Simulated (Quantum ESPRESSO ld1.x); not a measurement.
Values are calculated unless marked as measured or tabulated.
Problem. The aim is neutral thorium in [Rn] 6d2 7s2. This ld1.x (Quantum ESPRESSO 7.5) run was made with `OMP_NUM_THREADS=1 ld1.x < ld1.in > ld1.out`. Can the result be used? Name any fault.

```
 &input
    zed=90.0,
    iswitch=1,
    rel=1,
    dft='PZ',
    config='[Yb] 6d2 7s2',
    prefix='ld1',
    max_out_wfc=37,
    file_charge='ld1.rho',
 /
```

Output (excerpt):

```
     Program LD1 v.7.5 starts

 %%%%%%%%%%%%%%%%%%%%%%%%%%%%%%%%%%%%%%%%%%%%%%%%%%%%%%%%%%%%%%%%%%%%%%%%%%%%%%
     Error in routine el_config (1):
     wrong core: Yb
 %%%%%%%%%%%%%%%%%%%%%%%%%%%%%%%%%%%%%%%%%%%%%%%%%%%%%%%%%%%%%%%%%%%%%%%%%%%%%%

     stopping ...
```

Solution. No (refused). The line at issue: config='[Yb] 6d2 7s2'. The program stops in el_config with "wrong core: Yb": the cores known are He, Ne, Ar, Kr, Xe, Hg and Rn. The sound input gives -26434.269 hartree.
